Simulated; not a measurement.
Results of a calculation; reference values are marked as such.
Trend from Ac3+ to Lr3+: ionisation energy by Delta-SCF between NIST ground configurations, and size. Level of theory: scalar-relativistic Kohn-Sham, PBE, spin-polarised, spherical densities, finite nucleus; open shells are filled with parallel spins first (spin-orbit coupling, left out, can overturn this in heavy ions); Fermi nuclear charge, rms radius of each element as measured or else 0.836 A^(1/3) + 0.57 fm (a radial shooting solver on a logarithmic mesh with Libxc functionals).

species  configuration  IE (eV)  NIST (eV)       kind  -e(HOMO) (eV)  outermost  <r> outermost (bohr)  r at 0.001 e/bohr^3 (bohr)
Ac3+              [Rn]   46.600         45  semi-emp.    41.248 (6p)         6p                  1.92                        3.69
Th3+          [Rn] 5f1   29.431      28.65       exp.    22.956 (5f)         6p                  1.87                        3.67
Pa3+          [Rn] 5f2   31.453       30.9  semi-emp.    24.770 (5f)         6p                  1.83                        3.64
U3+           [Rn] 5f3   33.334         37       exp.    26.447 (5f)         6p                  1.79                        3.60
Np3+          [Rn] 5f4   35.103       33.8  semi-emp.    28.017 (5f)         6p                  1.76                        3.56
Pu3+          [Rn] 5f5   36.783       35.0  semi-emp.    29.504 (5f)         6p                  1.73                        3.51
Am3+          [Rn] 5f6   38.384       36.8  semi-emp.    30.918 (5f)         6p                  1.70                        3.47
Cm3+          [Rn] 5f7   39.918       37.7  semi-emp.    32.270 (5f)         6p                  1.67                        3.44
Bk3+          [Rn] 5f8   37.198       36.0  semi-emp.    29.663 (5f)         6p                  1.64                        3.40
Cf3+          [Rn] 5f9   38.854       37.7  semi-emp.    31.134 (5f)         6p                  1.61                        3.37
Es3+         [Rn] 5f10   40.435       38.8  semi-emp.    32.535 (5f)         6p                  1.58                        3.34
Fm3+         [Rn] 5f11   41.947       39.3  semi-emp.    33.874 (5f)         6p                  1.56                        3.30
Md3+         [Rn] 5f12   43.399       40.0  semi-emp.    35.158 (5f)         6p                  1.53                        3.27
No3+         [Rn] 5f13   44.797       41.5  semi-emp.    36.391 (5f)         6p                  1.51                        3.24
Lr3+         [Rn] 5f14   46.145       43.6  semi-emp.    37.579 (5f)         6p                  1.48                        3.21

Reference values: NIST Atomic Spectra Database (exp. = measured, semi-emp. = semi-empirical, theory = theoretical value adopted there). Open shells are spherical and high-spin; term and fine-structure splittings are not resolved. Spin-orbit splitting is averaged out at the scalar-relativistic level.

Timing: 30 timed runs behind this took 0.34 to 0.45 s of wall time each (median 0.4 s), on one thread (processor not recorded).
